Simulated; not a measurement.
All-electron atom: Eu2+ in [Kr] 4d10 4f7 5s2 5p5 5d1 (not the ground configuration).

Calculated with a radial shooting solver on a logarithmic mesh with Libxc functionals: Dirac Kohn-Sham, PBE, spin-unpolarised, spherical densities, finite nucleus; open shells are shared between the two j in proportion to 2j + 1; Fermi nuclear charge, rms radius 5.1115 fm.

Energy parts (eV):
total: -295239.91
kinetic: 320977.33
electron-nucleus: -723498.89
Hartree: 113887.02
exchange-correlation: -6605.36

Orbitals (lengths in bohr, moments of r in powers of bohr):
| orbital | occ. | eigenvalue (eV) | <r^2> | <r> | small-component weight |
|---|---|---|---|---|---|
| 1s1/2 | 2 | -48330.18 | 0.0006793 | 0.02232 | 5.50e-02 |
| 2s1/2 | 2 | -7946.365 | 0.01062 | 0.09459 | 1.21e-02 |
| 2p1/2 | 2 | -7540.111 | 0.007724 | 0.07907 | 1.22e-02 |
| 2p3/2 | 4 | -6892.058 | 0.008962 | 0.08580 | 1.13e-02 |
| 3s1/2 | 2 | -1761.076 | 0.07106 | 0.2491 | 3.82e-03 |
| 3p1/2 | 2 | -1585.506 | 0.06631 | 0.2388 | 3.76e-03 |
| 3p3/2 | 4 | -1453.392 | 0.07345 | 0.2517 | 3.52e-03 |
| 3d3/2 | 4 | -1149.429 | 0.05885 | 0.2235 | 3.40e-03 |
| 3d5/2 | 6 | -1120.681 | 0.06085 | 0.2276 | 3.33e-03 |
| 4s1/2 | 2 | -362.5628 | 0.3620 | 0.5662 | 1.20e-03 |
| 4p1/2 | 2 | -294.7341 | 0.3820 | 0.5793 | 1.13e-03 |
| 4p3/2 | 4 | -265.6171 | 0.4215 | 0.6086 | 1.04e-03 |
| 4d3/2 | 4 | -153.9403 | 0.4882 | 0.6484 | 8.81e-04 |
| 4d5/2 | 6 | -148.7181 | 0.5040 | 0.6589 | 8.58e-04 |
| 5s1/2 | 2 | -60.5252 | 2.115 | 1.372 | 2.54e-04 |
| 5p1/2 | 1.66667 | -42.1242 | 2.676 | 1.537 | 2.01e-04 |
| 5p3/2 | 3.33333 | -38.1805 | 3.000 | 1.627 | 1.81e-04 |
| 4f5/2 | 3 | -19.1228 | 1.147 | 0.9282 | 4.79e-04 |
| 4f7/2 | 4 | -18.4928 | 1.187 | 0.9427 | 4.70e-04 |
| 5d3/2 | 0.4 | -15.1336 | 6.748 | 2.406 | 8.17e-05 |
| 5d5/2 | 0.6 | -14.8083 | 7.006 | 2.452 | 7.86e-05 |
| 6s1/2 | 0 | -14.7599 | 13.42 | 3.467 | 4.46e-05 |
| 6p1/2 | 0 | -10.9675 | 18.75 | 4.096 | 3.28e-05 |
| 6p3/2 | 0 | -10.4356 | 20.39 | 4.274 | 3.07e-05 |

The highest occupied level is 5d5/2 at -14.808 eV. The density falls to 0.001 e/bohr^3 at r = 3.78 bohr. Summed over all electrons, <r^2> = 43.18 bohr^2, which gives a Langevin (diamagnetic) susceptibility term of -34.2 x 10^-6 cm^3/mol.

Timing: the run behind this took 0.19 s on one thread (processor not recorded).
